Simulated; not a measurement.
Task: Species: the hassium ion Hs4+. Configuration: [Rn] 5f14 6d4. All-electron calculation, scalar-relativistic Kohn-Sham, LDA (Slater exchange, Perdew-Wang correlation), spin-polarised, spherical densities, finite nucleus; open shells are filled with parallel spins first (spin-orbit coupling, left out, can overturn this in heavy ions); Fermi nuclear charge, rms radius 5.97 fm (estimated from 0.836 A^(1/3) + 0.57 fm). Program: a radial shooting solver on a logarithmic mesh with Libxc functionals. Some entries of the table are withheld. Estimate them.

orbital  occ.  eigenvalue (hartree)  r(max) (bohr)
1s down     1             -6395.984       0.005810
1s up       1             -6395.984       0.005810
2s up       1             -1280.200        0.03685
2s down     1             -1280.195        0.03685
2p up       3             -987.3211        0.03348
2p down     3             -987.3166        0.03348
3s up       1             -340.5329         0.1060
3s down     1             -340.5307         0.1060
3p up       3             -261.9358         0.1133
3p down     3             -261.9335         0.1133
3d up       5             -210.3049        0.09359
3d down     5             -210.3014        0.09359
4s up       1             -96.13717         0.2349
4s down     1             -96.13306         0.2349
4p up       3             -70.65612         0.2599
4p down     3             -70.65212         0.2599
4d up       5             -51.00208         0.2625
4d down     5             -50.99749         0.2625
4f up       7             -32.17800         0.2218
4f down     7             -32.17368         0.2218
5s up       1             -25.04147         0.4704
5s down     1             -25.03256         0.4704
5p up       3             -16.63082         0.5345
5p down     3             -16.62236         0.5345
5d up       5              -9.60763         0.5903
5d down     5              -9.59804         0.5903
6s up       1                   (1)         0.9528
6s down     1                   (2)         0.9505
6p up       3              -3.33114          1.158
6p down     3              -3.25699          1.152
5f up       7              -3.17565         0.6700
5f down     7              -3.15430         0.6694
6d up       4                   (3)          1.521
6d down     0                   (4)          1.509

Result: 
(1) 6s up eigenvalue (hartree): -5.45622
(2) 6s down eigenvalue (hartree): -5.41358
(3) 6d up eigenvalue (hartree): -1.67990
(4) 6d down eigenvalue (hartree): -1.58100

Timing: the calculation behind this needed 0.45 s (wall time) on one thread of Arm Neoverse N1. The host was shared with other jobs, which can slow a run.
